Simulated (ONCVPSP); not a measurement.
Logarithmic derivatives: manganese, ONCV

ONCVPSP 4.0.1 input, shortened (lines: element, Z, core and valence counts, functional; n l f; lmax; l rc ep ncon nbas qcut; lloc lpopt rc5 dvloc0; l nproj debl; icmod fcfact rcfact), PBE, scalar-relativistic:

```
  Mn 25.00    3    4        4      upf
    1    0    2.00
    2    0    2.00
    2    1    6.00
    3    0    2.00
    3    1    6.00
    3    2    5.00
    4    0    2.00
    2
    0    1.55    0.00    4    7    6.00
    1    1.15    0.00    4    8   14.70
    2    1.75    0.00    4    8    7.60
    4    5    0.80    1.00
    0    2    0.90
    1    3    3.40
    2    2    1.30
    1    0.60    0.00
```

The phase is arctan(r·R′/R) of the radial function R(r), unwrapped; energies in Ha, scanned from -5 to 5 Ha. A pole is an energy at which the radial function vanishes at the test radius. The pseudo phase is shifted by a multiple of π to meet the all-electron one at the reference energy, and phase errors are pseudo minus all-electron; the curves can meet again beyond the range given. Levels narrower than the energy grid can be missing from the lists of poles.

```json
{"channel": "s", "radius (bohr)": "1.57", "reference energy (Ha)": "-0.19", "poles, all-electron": "-2.86", "poles, pseudo": "-2.86", "unbroken range about the reference energy with phases within 0.05 rad": "the whole range", "phase error 1 Ha above the reference energy (rad)": "-0.002"}
{"channel": "p", "radius (bohr)": "1.17", "reference energy (Ha)": "-2.01", "poles, all-electron": "-0.14", "poles, pseudo": "-0.14", "unbroken range about the reference energy with phases within 0.05 rad": "the whole range", "phase error 1 Ha above the reference energy (rad)": "-0.000"}
{"channel": "d", "radius (bohr)": "1.78", "reference energy (Ha)": "-0.25", "poles, all-electron": "0.13", "poles, pseudo": "0.13", "unbroken range about the reference energy with phases within 0.05 rad": "the whole range", "phase error 1 Ha above the reference energy (rad)": "-0.000"}
```

Phases in the d channel:

```tsv
E (Ha)	all-electron	pseudo
-4.96	1.355	1.355
-4.48	1.341	1.341
-4.00	1.324	1.324
-3.52	1.304	1.303
-3.04	1.276	1.276
-2.56	1.240	1.239
-2.08	1.185	1.185
-1.60	1.093	1.093
-1.12	0.888	0.887
-0.64	0.080	0.079
-0.16	-1.300	-1.300
0.32	-1.680	-1.680
0.80	-1.906	-1.906
1.28	-2.217	-2.218
1.76	-2.915	-2.918
2.24	-3.835	-3.841
2.72	-4.256	-4.261
3.20	-4.439	-4.444
3.68	-4.540	-4.545
4.16	-4.606	-4.612
4.64	-4.656	-4.662
```

The ONCVPSP run behind this needed 3.6 s on one thread (processor not recorded).
